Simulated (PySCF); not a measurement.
Ga(H2O)Et3, C₆H₁₇GaO.
SMILES: `C[CH2][Ga](<-[OH2])([CH2]C)[CH2]C`

The calculation used TDDFT PBE0/def2-SVPD, vertical, gas phase, core orbitals frozen in the response (PySCF 2.14.0, density-fitted response routines). Geometry: PBE0-D3(BJ)/def2-SVP, one conformer, isolated molecule. The PBE0/def2-SVPD calculation is non-relativistic and has no spin–orbit coupling, an omission that weighs most on gallium.

Task: Predict the UV-vis stick spectrum at this level.

Result: 

```tsv
state	E (eV)	E (hartree)	f	main configurations (H = HOMO, L = LUMO)
S1	4.93	0.1812	0.0025	H-1→L (55%), H→L (44%)
S2	4.95	0.1819	0.0038	H→L (55%), H-1→L (44%)
S3	5.90	0.2169	0.024	H→L+1 (96%)
S4	5.96	0.2191	0.022	H-1→L+1 (95%)
S5	6.36	0.2339	0.0056	H-1→L+2 (71%), H→L+2 (21%)
S6	6.40	0.2352	0.012	H→L+2 (72%), H-1→L+2 (23%)
S7	6.53	0.2398	0.016	H→L+3 (87%)
S8	6.64	0.2441	0.013	H-1→L+3 (93%)
S9	7.07	0.2597	0.0054	H→L+4 (74%), H-1→L+5 (12%)
S10	7.11	0.2611	0.0065	H→L+5 (46%), H-1→L+4 (33%)
S11	7.16	0.2630	0.0042	H-1→L+5 (63%), H→L+4 (12%)
S12	7.19	0.2641	0.013	H-1→L+4 (53%), H→L+5 (33%)
S13	7.22	0.2654	0.018	H-2→L (84%)
S14	7.51	0.2760	0.0067	H→L+6 (90%)
S15	7.56	0.2779	0.0097	H→L+9 (50%), H→L+8 (26%), H→L+7 (8%)
```

Triplets (Tamm–Dancoff): T1 4.86 eV, H-1→L (57%), H→L (40%); T2 4.88 eV, H→L (57%), H-1→L (40%); T3 5.70 eV, H→L+1 (90%); T4 5.76 eV, H-1→L+1 (88%).

The lowest singlet comes at 251 nm (476 kJ/mol) in the ultraviolet; it is very weak; its leading configuration is HOMO-1→LUMO (55%). The most intense listed level is S3 at 5.90 eV (210 nm, f = 0.024), 0.97 eV above S1. Löwdin shares by element: HOMO carbon 51% or more, gallium 18% (atoms not listed hold the other 31%); LUMO oxygen 26%, hydrogen 24% or more, gallium 19% (atoms not listed hold the other 31%). Weighted by f, the mean energy of these states is 6.58 eV. Orbital energies (eV): HOMO-3 -9.05, HOMO-2 -8.82, HOMO-1 -6.55, HOMO -6.48, LUMO -0.59, LUMO+1 0.55, LUMO+2 0.84. The oscillator strengths of these states sum to 0.162; summed over the whole spectrum of an exact calculation they would give the number of electrons, 92 (Thomas–Reiche–Kuhn). The window holds the lowest 15 singlets.

The run took 66 s wall, 2.4 min CPU (grids of density and orbitals included) on 2 threads of an Intel Xeon 6975P-C, shared host, and the process peaked at 2.0 GiB of memory.
